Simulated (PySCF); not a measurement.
PySCF input file for C₂H₆Al, SMILES [CH3][Al][CH3], multiplicity 2, r2SCAN/def2-TZVPD. Geometry: B3LYP-D3(BJ)/def2-TZVP. The multiplicity is an assumed one; other spin states were not compared. The isomer is the one that the SMILES or the coordinates give; other isomers of the formula were not compared.

```python
import numpy as np
from pyscf import gto, scf, dft, lo
from pyscf.data import radii
from pyscf.prop.polarizability import uks as pol

mol = gto.M(
    atom='''
    Al    0.00000000   -0.00000000   -0.64564035
    C     1.68613248    0.00000000    0.38951319
    H     2.58943304    0.00000000   -0.22082008
    H     1.71344920    0.88135898    1.04020161
    H     1.71344920   -0.88135899    1.04020161
    C    -1.68613249   -0.00000000    0.38951319
    H    -1.71344920   -0.88135899    1.04020161
    H    -1.71344920    0.88135899    1.04020161
    H    -2.58943303    0.00000000   -0.22082008
    ''',
    basis='def2-TZVPD',
    charge=0,
    spin=1,
    max_memory=1600,
    verbose=4,
)
mf = dft.UKS(mol, xc='r2scan').density_fit(auxbasis='def2-universal-jkfit')
mf.grids.level = 4
mf.conv_tol = 1e-10
mf.max_cycle = 100
mf.kernel()
fine, coarse = mf.grids, dft.Grids(mol).set(level=1).build(with_non0tab=True)
for _ in range(3):  # follow internal instabilities
    mf.grids = coarse
    mo, _, stable, _ = mf.stability(return_status=True, nroots=4)
    mf.grids = fine
    if stable:
        break
    mf.kernel(mf.make_rdm1(mo, mf.mo_occ))
mf.analyze()

dm = mf.make_rdm1()
dma, dmb = (dm[0], dm[1]) if dm.ndim == 3 else (dm / 2, dm / 2)
S, Zs, sl = mol.intor('int1e_ovlp'), mol.atom_charges(), mol.aoslice_by_atom()[:, 2:]
def atom_sum(d, blocks=sl):
    return np.array([d[p0:p1].sum() for p0, p1 in blocks])
pop = {'Mulliken': (atom_sum(np.diag(dma @ S)), atom_sum(np.diag(dmb @ S)))}
for name, c in (('lowdin', lo.orth_ao(mol, 'lowdin', pre_orth_ao=None)), ('meta_lowdin', lo.orth_ao(mol, 'meta_lowdin'))):
    c = S @ c
    pop[name] = (atom_sum(np.diag(c.T @ dma @ c)), atom_sum(np.diag(c.T @ dmb @ c)))

for name, (a, b) in pop.items():
    print(name, 'charges', (Zs - a - b).round(4), 'spin', (a - b).round(4))
PS, RS = (dma + dmb) @ S, (dma - dmb) @ S
mayer = np.array([[(PS[a:b, c:d] * PS[c:d, a:b].T + RS[a:b, c:d] * RS[c:d, a:b].T).sum() for c, d in sl] for a, b in sl])
c = S @ lo.orth_ao(mol, 'lowdin', pre_orth_ao=None)
wa, wb = c.T @ dma @ c, c.T @ dmb @ c
wiberg = np.array([[2 * (wa[a:b, e:f]**2 + wb[a:b, e:f]**2).sum() for e, f in sl] for a, b in sl])
for i in range(mol.natm):
    for j in range(i):
        if max(mayer[i, j], wiberg[i, j]) > 0.1:
            print(f'bond order {mol.atom_symbol(j)}{j + 1}-{mol.atom_symbol(i)}{i + 1}: Mayer {mayer[i, j]:.3f}, Wiberg (Lowdin) {wiberg[i, j]:.3f}')
# multipoles about the centre of nuclear charge
Zn = np.array([gto.charge(mol.atom_pure_symbol(i)) for i in range(mol.natm)])
O = Zn @ mol.atom_coords() / Zn.sum()
R = mol.atom_coords() - O
with mol.with_common_orig(O):
    r, rr = mol.intor('int1e_r'), mol.intor('int1e_rr').reshape(3, 3, mol.nao, mol.nao)
dip = (Zs @ R - np.einsum('xij,ij->x', r, dma + dmb)) * 2.541746473
q2 = np.einsum('a,ax,ay->xy', Zs, R, R) - np.einsum('xyij,ij->xy', rr, dma + dmb)
quad = (1.5 * q2 - 0.5 * np.trace(q2) * np.eye(3)) * 1.3450342
print('dipole / D', dip.round(4), 'traceless quadrupole (Buckingham) / D A', quad.round(4))
# charges fitted to the electrostatic potential on shells of 1.4 to 2.0 van der Waals radii
rv = radii.VDW[Zn]
leb = dft.LebedevGrid.MakeAngularGrid(50)[:, :3]
pts = np.vstack([p for s in (1.4, 1.6, 1.8, 2.0) for i in range(mol.natm) for p in [mol.atom_coord(i) + s * rv[i] * leb]
                 for p in [p[(np.linalg.norm(p[:, None] - mol.atom_coords(), axis=2) >= s * rv - 1e-6).all(1)]]])
A = 1 / np.linalg.norm(pts[:, None] - mol.atom_coords(), axis=2)
V = A @ Zs - np.hstack([np.einsum('gij,ij->g', mol.intor('int1e_grids', grids=p), dma + dmb) for p in np.array_split(pts, 40)])
n = mol.natm
esp = np.linalg.solve(np.block([[A.T @ A, np.ones((n, 1))], [np.ones((1, n)), np.zeros((1, 1))]]), np.r_[A.T @ V, mol.charge])[:n]
print('ESP charges', esp.round(4))
p = pol.Polarizability(mf)
p.max_cycle_cphf = 60
try:
    alpha = p.polarizability()
except RuntimeError as err:
    print('polarisability failed:', err)
```

It prints:

```
PySCF version 2.14.0

[INPUT] verbose = 4
[INPUT] num. atoms = 9
[INPUT] num. electrons = 31
[INPUT] charge = 0
[INPUT] spin (= nelec alpha-beta = 2S) = 1
[INPUT] symmetry False subgroup None
[INPUT] Mole.unit = angstrom
[INPUT] Symbol           X                Y                Z      unit          X                Y                Z       unit  Magmom
[INPUT]  1 Al     0.000000000000   0.000000000000  -0.645640350000 AA    0.000000000000   0.000000000000  -1.220083436468 Bohr   0.0
[INPUT]  2 C      1.686132480000   0.000000000000   0.389513190000 AA    3.186328596934   0.000000000000   0.736073251006 Bohr   0.0
[INPUT]  3 H      2.589433040000   0.000000000000  -0.220820080000 AA    4.893319263500   0.000000000000  -0.417289474005 Bohr   0.0
[INPUT]  4 H      1.713449200000   0.881358980000   1.040201610000 AA    3.237949716355   1.665527089626   1.965696157232 Bohr   0.0
[INPUT]  5 H      1.713449200000  -0.881358990000   1.040201610000 AA    3.237949716355  -1.665527108523   1.965696157232 Bohr   0.0
[INPUT]  6 C     -1.686132490000   0.000000000000   0.389513190000 AA   -3.186328615831   0.000000000000   0.736073251006 Bohr   0.0
[INPUT]  7 H     -1.713449200000  -0.881358990000   1.040201610000 AA   -3.237949716355  -1.665527108523   1.965696157232 Bohr   0.0
[INPUT]  8 H     -1.713449200000   0.881358990000   1.040201610000 AA   -3.237949716355   1.665527108523   1.965696157232 Bohr   0.0
[INPUT]  9 H     -2.589433030000   0.000000000000  -0.220820080000 AA   -4.893319244603   0.000000000000  -0.417289474005 Bohr   0.0

nuclear repulsion = 88.749117765071
number of shells = 71
number of NR pGTOs = 239
number of NR cGTOs = 171
basis = def2-TZVPD
ecp = {}


[settings echo left out]
init E= -321.98023358678
  alpha nocc = 16  HOMO = -0.155129862740662  LUMO = -0.0784285879176601
  beta  nocc = 15  HOMO = -0.343884187999265  LUMO = -0.155129862740651

WARN: HOMO -0.155129862740662 >= LUMO -0.155129862740651

[...]
spin_pop of  6 H 1s        0.00812
spin_pop of  6 H 2s        0.00085
spin_pop of  6 H 3s        0.00007
spin_pop of  6 H 2px      -0.00003
spin_pop of  6 H 2py       0.00001
spin_pop of  6 H 2pz       0.00009
spin_pop of  6 H 3px       0.00010
spin_pop of  6 H 3py       0.00004
spin_pop of  6 H 3pz       0.00017
spin_pop of  7 H 1s        0.00812
spin_pop of  7 H 2s        0.00085
spin_pop of  7 H 3s        0.00007
spin_pop of  7 H 2px      -0.00003
spin_pop of  7 H 2py       0.00001
spin_pop of  7 H 2pz       0.00009
spin_pop of  7 H 3px       0.00010
spin_pop of  7 H 3py       0.00004
spin_pop of  7 H 3pz       0.00017
spin_pop of  8 H 1s       -0.00355
spin_pop of  8 H 2s        0.00005
spin_pop of  8 H 3s        0.00003
spin_pop of  8 H 2px       0.00002
spin_pop of  8 H 2py      -0.00000
spin_pop of  8 H 2pz       0.00008
spin_pop of  8 H 3px       0.00003
spin_pop of  8 H 3py       0.00001
spin_pop of  8 H 3pz       0.00019
 ** Mulliken Spin Density (per atom)  **
spin density of  0 Al =      0.79846
spin density of  1 C =      0.08508
spin density of  2 H =     -0.00315
spin density of  3 H =      0.00942
spin density of  4 H =      0.00942
spin density of  5 C =      0.08508
spin density of  6 H =      0.00942
spin density of  7 H =      0.00942
spin density of  8 H =     -0.00315
 ** Mulliken pop alpha/beta on meta-lowdin orthogonal AOs **
 ** Mulliken pop       alpha | beta **
pop of  0 Al 1s        0.99999 | 0.99998
pop of  0 Al 2s        0.99986 | 0.99971
pop of  0 Al 3s        0.73072 | 0.43915
pop of  0 Al 4s        0.00629 | 0.00083
pop of  0 Al 5s        0.00020 | 0.00009
pop of  0 Al 6s        0.00047 | 0.00007
pop of  0 Al 2px       0.99993 | 0.99994
pop of  0 Al 2py       0.99989 | 0.99991
pop of  0 Al 2pz       0.99993 | 0.99993
pop of  0 Al 3px       0.26198 | 0.27191
pop of  0 Al 3py       0.04431 | 0.04309
pop of  0 Al 3pz       0.56172 | 0.05768
pop of  0 Al 4px       0.00328 | 0.00337
pop of  0 Al 4py       0.00059 | 0.00061
pop of  0 Al 4pz       0.00069 | 0.00086
pop of  0 Al 5px       0.00017 | 0.00020
pop of  0 Al 5py       0.00010 | 0.00010
pop of  0 Al 5pz       0.00015 | 0.00008
pop of  0 Al 6px       0.00012 | 0.00011
pop of  0 Al 6py       0.00001 | 0.00001
pop of  0 Al 6pz       0.00002 | 0.00002
pop of  0 Al 3dxy      0.00030 | 0.00038
pop of  0 Al 3dyz      0.00024 | 0.00047
pop of  0 Al 3dz^2     0.00256 | 0.00046
pop of  0 Al 3dxz      0.00214 | 0.00294
pop of  0 Al 3dx2-y2    0.00560 | 0.00092
pop of  0 Al 4dxy      0.00011 | 0.00010
pop of  0 Al 4dyz      0.00001 | 0.00000
pop of  0 Al 4dz^2     0.00009 | 0.00008
pop of  0 Al 4dxz      0.00014 | 0.00013
pop of  0 Al 4dx2-y2    0.00006 | 0.00006
pop of  0 Al 5dxy      0.00025 | 0.00027
pop of  0 Al 5dyz      0.00008 | 0.00009
pop of  0 Al 5dz^2     0.00015 | 0.00024
pop of  0 Al 5dxz      0.00024 | 0.00022
pop of  0 Al 5dx2-y2    0.00017 | 0.00021
pop of  0 Al 4f-3      0.00001 | 0.00000
pop of  0 Al 4f-2      0.00000 | 0.00000
pop of  0 Al 4f-1      0.00003 | 0.00001
pop of  0 Al 4f+0      0.00014 | 0.00007
pop of  0 Al 4f+1      0.00002 | 0.00014
pop of  0 Al 4f+2      0.00019 | 0.00001
pop of  0 Al 4f+3      0.00003 | 0.00004
pop of  1 C 1s        0.99995 | 0.99995
pop of  1 C 2s        0.55895 | 0.54174
pop of  1 C 3s        0.00074 | 0.00055
pop of  1 C 4s        0.00273 | 0.00147
pop of  1 C 5s        0.00104 | 0.00022
pop of  1 C 6s        0.00031 | 0.00003
pop of  1 C 2px       0.64400 | 0.60933
pop of  1 C 2py       0.55835 | 0.55776
pop of  1 C 2pz       0.60302 | 0.57387
pop of  1 C 3px       0.00080 | 0.00091
pop of  1 C 3py       0.00020 | 0.00016
pop of  1 C 3pz       0.00100 | 0.00048
pop of  1 C 4px       0.00023 | 0.00008
pop of  1 C 4py       0.00001 | 0.00001
pop of  1 C 4pz       0.00014 | 0.00012
pop of  1 C 3dxy      0.00006 | 0.00006
pop of  1 C 3dyz      0.00035 | 0.00035
pop of  1 C 3dz^2     0.00006 | 0.00003
pop of  1 C 3dxz      0.00021 | 0.00023
pop of  1 C 3dx2-y2    0.00027 | 0.00023
pop of  1 C 4dxy      0.00006 | 0.00008
pop of  1 C 4dyz      0.00024 | 0.00028
pop of  1 C 4dz^2     0.00009 | 0.00009
pop of  1 C 4dxz      0.00023 | 0.00020
pop of  1 C 4dx2-y2    0.00023 | 0.00025
pop of  1 C 5dxy      0.00000 | 0.00000
pop of  1 C 5dyz      0.00002 | 0.00002
pop of  1 C 5dz^2     0.00003 | 0.00002
pop of  1 C 5dxz      0.00011 | 0.00008
pop of  1 C 5dx2-y2    0.00011 | 0.00004
pop of  1 C 4f-3      0.00000 | 0.00000
pop of  1 C 4f-2      0.00000 | 0.00000
pop of  1 C 4f-1      0.00000 | 0.00000
pop of  1 C 4f+0      0.00001 | 0.00001
pop of  1 C 4f+1      0.00003 | 0.00001
pop of  1 C 4f+2      0.00105 | 0.00090
pop of  1 C 4f+3      0.00001 | 0.00001
pop of  2 H 1s        0.42956 | 0.43311
pop of  2 H 2s        0.00156 | 0.00152
pop of  2 H 3s        0.00104 | 0.00102
pop of  2 H 2px       0.00041 | 0.00039
pop of  2 H 2py       0.00000 | 0.00000
pop of  2 H 2pz       0.00024 | 0.00016
pop of  2 H 3px       0.00008 | 0.00005
pop of  2 H 3py       0.00015 | 0.00014
pop of  2 H 3pz       0.00033 | 0.00014
pop of  3 H 1s        0.43568 | 0.42756
pop of  3 H 2s        0.00215 | 0.00130
pop of  3 H 3s        0.00103 | 0.00096
pop of  3 H 2px       0.00019 | 0.00022
pop of  3 H 2py       0.00020 | 0.00019
pop of  3 H 2pz       0.00032 | 0.00024
pop of  3 H 3px       0.00029 | 0.00019
pop of  3 H 3py       0.00011 | 0.00007
pop of  3 H 3pz       0.00025 | 0.00008
pop of  4 H 1s        0.43568 | 0.42756
pop of  4 H 2s        0.00215 | 0.00130
pop of  4 H 3s        0.00103 | 0.00096
pop of  4 H 2px       0.00019 | 0.00022
pop of  4 H 2py       0.00020 | 0.00019
pop of  4 H 2pz       0.00032 | 0.00024
pop of  4 H 3px       0.00029 | 0.00019
pop of  4 H 3py       0.00011 | 0.00007
pop of  4 H 3pz       0.00025 | 0.00008
pop of  5 C 1s        0.99995 | 0.99995
pop of  5 C 2s        0.55895 | 0.54174
pop of  5 C 3s        0.00074 | 0.00055
pop of  5 C 4s        0.00273 | 0.00147
pop of  5 C 5s        0.00104 | 0.00022
pop of  5 C 6s        0.00031 | 0.00003
pop of  5 C 2px       0.64400 | 0.60933
pop of  5 C 2py       0.55835 | 0.55776
pop of  5 C 2pz       0.60302 | 0.57387
pop of  5 C 3px       0.00080 | 0.00091
pop of  5 C 3py       0.00020 | 0.00016
pop of  5 C 3pz       0.00100 | 0.00048
pop of  5 C 4px       0.00023 | 0.00008
pop of  5 C 4py       0.00001 | 0.00001
pop of  5 C 4pz       0.00014 | 0.00012
pop of  5 C 3dxy      0.00006 | 0.00006
pop of  5 C 3dyz      0.00035 | 0.00035
pop of  5 C 3dz^2     0.00006 | 0.00003
pop of  5 C 3dxz      0.00021 | 0.00023
pop of  5 C 3dx2-y2    0.00027 | 0.00023
pop of  5 C 4dxy      0.00006 | 0.00008
pop of  5 C 4dyz      0.00024 | 0.00028
pop of  5 C 4dz^2     0.00009 | 0.00009
pop of  5 C 4dxz      0.00023 | 0.00020
pop of  5 C 4dx2-y2    0.00023 | 0.00025
pop of  5 C 5dxy      0.00000 | 0.00000
pop of  5 C 5dyz      0.00002 | 0.00002
pop of  5 C 5dz^2     0.00003 | 0.00002
pop of  5 C 5dxz      0.00011 | 0.00008
pop of  5 C 5dx2-y2    0.00011 | 0.00004
pop of  5 C 4f-3      0.00000 | 0.00000
pop of  5 C 4f-2      0.00000 | 0.00000
pop of  5 C 4f-1      0.00000 | 0.00000
pop of  5 C 4f+0      0.00001 | 0.00001
pop of  5 C 4f+1      0.00003 | 0.00001
pop of  5 C 4f+2      0.00105 | 0.00090
pop of  5 C 4f+3      0.00001 | 0.00001
pop of  6 H 1s        0.43568 | 0.42756
pop of  6 H 2s        0.00215 | 0.00130
pop of  6 H 3s        0.00103 | 0.00096
pop of  6 H 2px       0.00019 | 0.00022
pop of  6 H 2py       0.00020 | 0.00019
pop of  6 H 2pz       0.00032 | 0.00024
pop of  6 H 3px       0.00029 | 0.00019
pop of  6 H 3py       0.00011 | 0.00007
pop of  6 H 3pz       0.00025 | 0.00008
pop of  7 H 1s        0.43568 | 0.42756
pop of  7 H 2s        0.00215 | 0.00130
pop of  7 H 3s        0.00103 | 0.00096
pop of  7 H 2px       0.00019 | 0.00022
pop of  7 H 2py       0.00020 | 0.00019
pop of  7 H 2pz       0.00032 | 0.00024
pop of  7 H 3px       0.00029 | 0.00019
pop of  7 H 3py       0.00011 | 0.00007
pop of  7 H 3pz       0.00025 | 0.00008
pop of  8 H 1s        0.42956 | 0.43311
pop of  8 H 2s        0.00156 | 0.00152
pop of  8 H 3s        0.00104 | 0.00102
pop of  8 H 2px       0.00041 | 0.00039
pop of  8 H 2py       0.00000 | 0.00000
pop of  8 H 2pz       0.00024 | 0.00016
pop of  8 H 3px       0.00008 | 0.00005
pop of  8 H 3py       0.00015 | 0.00014
pop of  8 H 3pz       0.00033 | 0.00014
In total            16.00000 | 15.00000
 [note: PySCF takes these on meta-Lowdin orbitals]
 ** Mulliken atomic charges   ( Nelec_alpha | Nelec_beta ) **
charge of  0Al =      0.55246  (     6.62300      5.82454 )
charge of  1C =     -0.66422  (     3.37465      3.28957 )
charge of  2H =      0.13010  (     0.43338      0.43652 )
charge of  3H =      0.12895  (     0.44024      0.43082 )
charge of  4H =      0.12895  (     0.44024      0.43082 )
charge of  5C =     -0.66422  (     3.37465      3.28957 )
charge of  6H =      0.12895  (     0.44024      0.43082 )
charge of  7H =      0.12895  (     0.44024      0.43082 )
charge of  8H =      0.13010  (     0.43338      0.43652 )
Dipole moment(X, Y, Z, Debye): -0.00000,  0.00000,  0.39027
Mulliken charges [ 0.3306 -0.7525  0.2201  0.1835  0.1835 -0.7525  0.1835  0.1835  0.2201] spin [ 0.7541  0.1184 -0.0255  0.015   0.015   0.1184  0.015   0.015  -0.0255]
lowdin charges [ 0.6261 -0.2859 -0.0191 -0.004  -0.004  -0.2859 -0.004  -0.004  -0.0191] spin [0.6913 0.1432 0.002  0.0046 0.0046 0.1432 0.0046 0.0046 0.002 ]
meta_lowdin charges [ 0.5525 -0.6642  0.1301  0.1289  0.1289 -0.6642  0.1289  0.1289  0.1301] spin [ 0.7985  0.0851 -0.0031  0.0094  0.0094  0.0851  0.0094  0.0094 -0.0031]
bond order Al1-C2: Mayer 1.027, Wiberg (Lowdin) 1.119
bond order Al1-H3: Mayer -0.046, Wiberg (Lowdin) 0.169
bond order C2-H3: Mayer 1.005, Wiberg (Lowdin) 1.004
bond order Al1-H4: Mayer 0.093, Wiberg (Lowdin) 0.171
bond order C2-H4: Mayer 0.980, Wiberg (Lowdin) 0.984
bond order H3-H4: Mayer 0.011, Wiberg (Lowdin) 0.140
bond order Al1-H5: Mayer 0.093, Wiberg (Lowdin) 0.171
bond order C2-H5: Mayer 0.980, Wiberg (Lowdin) 0.984
bond order H3-H5: Mayer 0.011, Wiberg (Lowdin) 0.140
bond order H4-H5: Mayer 0.029, Wiberg (Lowdin) 0.140
bond order Al1-C6: Mayer 1.027, Wiberg (Lowdin) 1.119
bond order C2-C6: Mayer 0.087, Wiberg (Lowdin) 0.196
bond order Al1-H7: Mayer 0.093, Wiberg (Lowdin) 0.171
bond order C6-H7: Mayer 0.980, Wiberg (Lowdin) 0.984
bond order Al1-H8: Mayer 0.093, Wiberg (Lowdin) 0.171
bond order C6-H8: Mayer 0.980, Wiberg (Lowdin) 0.984
bond order H7-H8: Mayer 0.029, Wiberg (Lowdin) 0.140
bond order Al1-H9: Mayer -0.046, Wiberg (Lowdin) 0.169
bond order C6-H9: Mayer 1.005, Wiberg (Lowdin) 1.004
bond order H7-H9: Mayer 0.011, Wiberg (Lowdin) 0.140
bond order H8-H9: Mayer 0.011, Wiberg (Lowdin) 0.140
dipole / D [-0.      0.      0.3903] traceless quadrupole (Buckingham) / D A [[-2.1929  0.      0.    ]
 [ 0.      4.7793  0.    ]
 [ 0.      0.     -2.5864]]
ESP charges [ 0.0021  0.0789 -0.0655 -0.0073 -0.0073  0.0789 -0.0073 -0.0073 -0.0655]
Isotropic polarizability 69.675388955
Polarizability anisotropy 12.2637644961
```

Self-consistency was reached.
